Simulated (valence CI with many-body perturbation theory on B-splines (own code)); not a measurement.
# Ts⁸⁶⁺: fill in the table

Calculated by configuration interaction combined with many-body perturbation theory (CI+MBPT): three valence electrons over a frozen Dirac-Fock core [Ar] 3d10, radial functions for each j: 11 s, 11 p, 10 d, 8 f, 5 g, 2 h, with the one-electron correlation potential Σ1, the two-electron term Σ2, the three-electron term Σ3, Breit, model QED; selected CI, second order for the rest, scaled by the run's own slope (own B-spline code, finite nucleus).

No measured spectrum was set against this ion. As an estimate, large intervals hold to a few tenths of a per cent, small ones and those within an open d or f shell to about a per cent. The list stops below the first excitations out of the core. The start configuration was taken from a lighter ion of the sequence.

```tsv
Level	E (× 10³ cm⁻¹)
(4s^2 4p1/2) J=1/2	0.00
(4s 4p1/2^2) J=1/2	1784.6
(4s^2 4p3/2) J=3/2	10172
(4s 4p1/2 4p3/2) J=3/2 [a]	?
(4s 4p1/2 4p3/2) J=5/2	11865
(4s 4p1/2 4p3/2) J=3/2 [b]	12028
(4s 4p1/2 4p3/2) J=1/2	12053
(4s^2 4d3/2) J=3/2	12826
(4p1/2^2 4p3/2) J=3/2	13810
(4s 4p1/2 4d3/2) J=3/2 [a]	14245
(4s 4p1/2 4d3/2) J=5/2	14386
(4s^2 4d5/2) J=5/2	14530
(4s 4p1/2 4d3/2) J=1/2	?
(4s 4p1/2 4d3/2) J=3/2 [b]	14626
(4s 4p1/2 4d5/2) J=5/2 [a]	16096
(4s 4p1/2 4d5/2) J=7/2	?
(4p1/2^2 4d3/2) J=3/2	?
(4s 4p1/2 4d5/2) J=5/2 [b]	?
(4s 4p1/2 4d5/2) J=3/2	?
(4s^2 4f5/2) J=5/2	17148
```

Levels are named by their leading jj configuration (3d3/2^4 stands for four electrons in 3d with j = 3/2), which in mixed levels can hold well under half, so a name can repeat and another be missing. Letters in brackets count levels of one name in rising energy.

(1) The levels stand in rising order. What does the calculation give for the missing energies?

Answers

(1) (4s 4p1/2 4p3/2) J=3/2 [a] 11725; (4s 4p1/2 4d3/2) J=1/2 14584; (4s 4p1/2 4d5/2) J=7/2 16213; (4p1/2^2 4d3/2) J=3/2 16286; (4s 4p1/2 4d5/2) J=5/2 [b] 16298; (4s 4p1/2 4d5/2) J=3/2 16318.

Cost: the run behind this took 67 s on one thread of Arm Neoverse V1. The host was shared with other jobs.
